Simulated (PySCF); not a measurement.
Species: C2H7GeNO.
Atom-mapped SMILES: `[CH3:1][GeH2:2][C:3]([NH2:4])=[O:5]` (hydrogens: H6, H7, H8 on C1; H9, H10 on Ge2; H11, H12 on N4)

Method: PySCF, PBE0-D3(BJ)/def2-SVP geometry optimisation, gas phase; density fitting, grid level 1; the optimiser is geomeTRIC in internal coordinates, started from a GFN2-xTB structure with every atom displaced at random (about 0.01 Å).

Step 0: E = -62218.8572 eV
```
atom  x, y, z in Å  |  force x, y, z in eV/Å
C1     -1.9523    0.2005    0.5664   -0.319   1.395  -1.038
Ge2    -0.4922   -0.2334   -0.6408   -0.118   0.193   0.517
C3      1.2197   -0.3155    0.3709    1.585   0.343  -0.031
N4      2.3562    0.2143   -0.2267   -3.090  -0.526  -0.254
O5      1.2803   -0.8180    1.4715   -0.392  -0.122   0.152
H6     -2.9354    0.1614    0.0521    0.358  -0.151   0.082
H7     -1.8475    1.2347    0.9468    0.093  -0.207  -0.066
H8     -1.9601   -0.4529    1.4021    0.024  -0.968   1.086
H9     -0.3638    0.7665   -1.7650    0.040   0.530  -0.454
H10    -0.7450   -1.5618   -1.2889   -0.041  -0.754  -0.253
H11     3.2131    0.1761    0.2449    1.566  -0.073   0.805
H12     2.2667    0.5997   -1.1423    0.294   0.340  -0.546
```

**Question.** Estimate the geometry and energy of step 1. (The exact step hangs on the optimiser's Hessian estimate; all steps are aligned on step 0, rigid shifts and turns removed.)

**Answer.** E = -62219.0005 eV, largest force 0.658 eV/Å
```
atom  x, y, z in Å  |  force x, y, z in eV/Å
C1     -1.8901    0.2313    0.5672   -0.037  -0.198   0.226
Ge2    -0.5105   -0.2769   -0.7047    0.029   0.004  -0.191
C3      1.1931   -0.3483    0.3571   -0.256   0.150  -0.198
N4      2.2766    0.2631   -0.1799    0.559  -0.126   0.323
O5      1.1810   -0.8768    1.4482    0.100  -0.063   0.053
H6     -2.8908    0.1837    0.1195   -0.052  -0.013  -0.043
H7     -1.7129    1.2545    0.9222    0.026   0.069   0.006
H8     -1.8568   -0.4465    1.4420    0.059   0.127  -0.229
H9     -0.3971    0.7645   -1.8662   -0.010  -0.159   0.169
H10    -0.7833   -1.6693   -1.3367    0.056   0.179   0.125
H11     3.1681    0.2273    0.3282   -0.437   0.034  -0.232
H12     2.2623    0.6651   -1.1059   -0.037  -0.003  -0.010
```

The energy changes by -0.1432 eV. The first-order estimate −F·Δx gives -0.3808 eV and the mean of the old and new forces, exact on a quadratic surface, -0.1503 eV. The step makes an angle of 77° with the force vector and moves no atom by more than 0.138 Å.

The cost below is that of the whole optimisation. On Arm Neoverse V1, one thread, shared host, this took 74 s of wall time and 0.49 GiB of memory at its peak.
